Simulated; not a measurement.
The helium ion He+, 1 electrons, occupied as 2p1 (not the ground configuration).

Calculated with a radial shooting solver on a logarithmic mesh with Libxc functionals: Dirac Kohn-Sham, exchange-only B88, spin-unpolarised, spherical densities, point nucleus; open shells fill j = l - 1/2 first.

Energy parts (eV):
part               energy
total             -12.730
kinetic            12.731
electron-nucleus  -26.318
Hartree             4.764
exchange           -3.907

Orbitals (lengths in bohr, moments of r in powers of bohr; r(max) is where P^2 peaks):
| orbital | occ. | eigenvalue (eV) | <r^2> | <r> | r(max) |
|---|---|---|---|---|---|
| 1s1/2 | 0 | -45.2276 | 0.8605 | 0.8042 | 0.5371 |
| 2p1/2 | 1 | -8.9677 | 8.182 | 2.600 | 2.033 |
| 2p3/2 | 0 | -8.9670 | 8.183 | 2.600 | 2.033 |

The highest occupied level is 2p1/2 at -8.968 eV. The configuration is held as typed, so some empty levels lie below it. The density falls to 0.001 e/bohr^3 at r = 3.66 bohr. Summed over all electrons, <r^2> = 8.182 bohr^2, which gives a Langevin (diamagnetic) susceptibility term of -6.48 x 10^-6 cm^3/mol.

The run behind this took 0.03 s on one thread (processor not recorded).
